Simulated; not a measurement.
Li, 3 electrons, occupied as [He] 2s1.

All-electron calculation, scalar-relativistic Kohn-Sham, PBE, spin-polarised, spherical densities, finite nucleus; open shells are filled with parallel spins first; Fermi nuclear charge, rms radius 2.444 fm. Program: a radial shooting solver on a logarithmic mesh with Libxc functionals.

Energy parts (Ry):
part                     energy
total                 -14.92601
kinetic                14.83634
electron-nucleus      -34.26087
Hartree                 8.10367
exchange-correlation   -3.60516

Orbitals (lengths in bohr, moments of r in powers of bohr; r(90%) holds 90 % of the orbital's charge):
orbital  occ.  eigenvalue (Ry)     <r>   <1/r>  r(90%)   <r^4>
1s up       1         -3.80292  0.5819   2.674    1.06  0.6039
1s down     1         -3.78630  0.5815   2.674    1.06  0.5986
2s up       1         -0.23726   3.790  0.3625    5.94   531.3

The highest occupied level is 2s up at -3.228 eV. The spin density at the nucleus is 0.2229 e/bohr^3 (1s 0.0027, 2s 0.2202). The electron density at the nucleus is 14.07 e/bohr^3 (large components only).

Run time: the run behind this took 0.1 s of wall time on one thread (processor not recorded).
